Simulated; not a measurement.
Input:
A basis named .json is the Basis Set Exchange file of that set.

Input:
```yaml
crystal:
  periodic: [false, false, false]
  atoms:
    - {symbol: Si, position_ang: [-0.00185614, -0.01051912, 1.30157599]}
    - {symbol: Br, position_ang: [1.05563279, -1.54255219, -0.27129398]}
    - {symbol: Br, position_ang: [-1.05489034, 1.54675983, -0.24933642]}
basis:
  gaussian:
    orbitals: def2-QZVPP.json
hamiltonian:
  xc: pbe
total_charge: -1
magnetization: {spin_polarized: true, initial_magnetization: 1}
correlation: {method: rpa, electrons: outside_noble_gas}
```

**Question.** Predict the final energy.

**Answer.** -5434.73885 Eh (RPA@PBE/def2-QZVPP). The basis has 248 functions.
